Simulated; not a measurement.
All-electron atom: Pr II in [Xe] 4f3 6s1. All-electron calculation, Dirac Kohn-Sham, PBE, spin-unpolarised, spherical densities, finite nucleus; open shells fill j = l - 1/2 first; Fermi nuclear charge, rms radius 4.8919 fm. Program: a radial shooting solver on a logarithmic mesh with Libxc functionals.

X-ray form factor f0, the Fourier transform of the density (f0(0) = 58):

sin(theta)/lambda (1/angstrom)  f0 (electrons)
0.05                                    56.920
0.1                                     54.275
0.15                                    51.002
0.2                                     47.595
0.25                                    44.286
0.3                                     41.219
0.4                                     36.017
0.5                                     31.851
0.6                                     28.365
0.8                                     22.892
1                                       19.197
1.25                                    16.244
1.5                                     14.031
2                                       10.166

Cost: the calculation behind this took 0.15 s of wall time on one thread (processor not recorded).
